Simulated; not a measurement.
Input (B3LYP-D3(BJ)/def2-TZVP):

Input:
```yaml
crystal:
  periodic: [false, false, false]
  atoms:
    - {symbol: Br, position_ang: [1.34943866, 0.51820274, 1.92650844]}
    - {symbol: H, position_ang: [0.50474419, 0.31408832, 0.81495577]}
    - {symbol: O, position_ang: [-0.50447206, -0.06193731, -0.64472199]}
    - {symbol: H, position_ang: [-1.10000621, -0.81418315, -0.67959049]}
    - {symbol: H, position_ang: [-0.22004442, 0.12879950, -1.54175339]}
basis:
  gaussian:
    orbitals: def2-TZVP
hamiltonian:
  xc: b3lyp
  dispersion: d3bj
relax: {f_tol: 0.002, max_steps: 150}
```

Output:

```
Functional definition: B3LYP
integrals: 0.02 GiB planned
696 factors; their error is unknown
mean field: 0.24 GiB planned
mean field evaluation 1: about -72139.8068 eV, gradient 5.3e1 eV
mean field evaluation 2: about -72132.3449 eV, gradient 8.3e1 eV
mean field evaluation 4: about -72144.0728 eV, gradient 2.1e0 eV
mean field evaluation 8: about -72144.4297 eV, gradient 7.0e-2 eV
mean field -72144.42966306 eV, -2651.2588888666 hartree, gradient 6.3e-5 eV, S^2 0.000000; 0 other end points of the search recorded, 0 dependent functions left out
the calculation of the forces begins
reference -72144.42985988 eV, -2651.2588960995 hartree; 23, 23 occupied and 74, 74 virtual orbitals, 696 factors
relax step   1: F+E_penalty+E_count = -72144.50726947 eV  Δ(F+E_penalty+E_count) = +0.000e0 eV  max|allowed force component| = 7.493e-1 eV/Å  Δτ_max = 0.0000 Å  (25 SCF iters, accepted)
these checks for a lower state are left out or cut short: starts, cluster_reference, orbital_swaps, neighbouring_geometries, increment
integrals: 0.02 GiB planned
696 factors; their error is unknown
mean field: 0.24 GiB planned
mean field evaluation 16: about -72144.1082 eV, gradient 1.3e-1 eV
mean field -72144.45703424 eV, -2651.2598947388 hartree, gradient 6.0e-6 eV, S^2 0.000000; 0 other end points of the search recorded, 0 dependent functions left out
the calculation of the forces begins
reference -72144.45723595 eV, -2651.2599021518 hartree; 23, 23 occupied and 74, 74 virtual orbitals, 696 factors
relax step   2: F+E_penalty+E_count = -72144.53273778 eV  Δ(F+E_penalty+E_count) = -2.547e-2 eV  max|allowed force component| = 4.283e-1 eV/Å  Δτ_max = 0.1064 Å  (30 SCF iters, accepted)
these checks for a lower state are left out or cut short: starts, cluster_reference, orbital_swaps, neighbouring_geometries, increment
integrals: 0.02 GiB planned
696 factors; their error is unknown
mean field: 0.24 GiB planned
mean field -72144.46016770 eV, -2651.2600098916 hartree, gradient 5.2e-6 eV, S^2 0.000000; 0 other end points of the search recorded, 0 dependent functions left out
the calculation of the forces begins
reference -72144.46036982 eV, -2651.2600173192 hartree; 23, 23 occupied and 74, 74 virtual orbitals, 696 factors
relax step   3: F+E_penalty+E_count = -72144.53630209 eV  Δ(F+E_penalty+E_count) = -3.564e-3 eV  max|allowed force component| = 2.800e-1 eV/Å  Δτ_max = 0.0566 Å  (31 SCF iters, accepted)
these checks for a lower state are left out or cut short: starts, cluster_reference, orbital_swaps, neighbouring_geometries, increment
integrals: 0.02 GiB planned
696 factors; their error is unknown
mean field: 0.24 GiB planned
mean field evaluation 32: about -72144.4623 eV, gradient 1.2e-4 eV
mean field -72144.46229469 eV, -2651.2600880571 hartree, gradient 2.4e-5 eV, S^2 0.000000; 0 other end points of the search recorded, 0 dependent functions left out
the calculation of the forces begins
reference -72144.46249519 eV, -2651.2600954254 hartree; 23, 23 occupied and 74, 74 virtual orbitals, 696 factors
relax step   4: F+E_penalty+E_count = -72144.53945306 eV  Δ(F+E_penalty+E_count) = -3.151e-3 eV  max|allowed force component| = 9.489e-3 eV/Å  Δτ_max = 0.0428 Å  (28 SCF iters, accepted)
these checks for a lower state are left out or cut short: starts, cluster_reference, orbital_swaps, neighbouring_geometries, increment
integrals: 0.02 GiB planned
696 factors; their error is unknown
mean field: 0.24 GiB planned
mean field -72144.46222073 eV, -2651.2600853391 hartree, gradient 2.4e-5 eV, S^2 0.000000; 0 other end points of the search recorded, 0 dependent functions left out
the calculation of the forces begins
reference -72144.46242122 eV, -2651.2600927069 hartree; 23, 23 occupied and 74, 74 virtual orbitals, 696 factors
relax step   5: F+E_penalty+E_count = -72144.53948246 eV  Δ(F+E_penalty+E_count) = -2.940e-5 eV  max|allowed force component| = 1.063e-3 eV/Å  Δτ_max = 0.0051 Å  (31 SCF iters, accepted)
integrals: 0.02 GiB planned
696 factors; their error is unknown
mean field: 0.24 GiB planned
mean field -72144.46222073 eV, -2651.2600853391 hartree, gradient 2.4e-5 eV, S^2 0.000000; 1 other end points of the search recorded, 0 dependent functions left out
the calculation of the forces begins
reference -72144.46242122 eV, -2651.2600927069 hartree; 23, 23 occupied and 74, 74 virtual orbitals, 696 factors
Total energy: -72144.53968294 eV, -2651.2629320228 hartree
Atom 0 at     1.380121     0.485747     1.916436 Å, force     0.000943    -0.000135     0.000721 eV/Å
Atom 1 at     0.469926     0.330414     0.801143 Å, force    -0.001063     0.000211    -0.000764 eV/Å
Atom 2 at    -0.637843     0.030762    -0.676921 Å, force    -0.000306     0.000078    -0.000290 eV/Å
Atom 3 at    -1.030883    -0.849208    -0.657901 Å, force     0.000209    -0.000059     0.000082 eV/Å
Atom 4 at    -0.151661     0.087256    -1.507359 Å, force     0.000217    -0.000095     0.000251 eV/Å
Dipole moment:    -0.246768    -0.356272    -0.648711 e Å
```
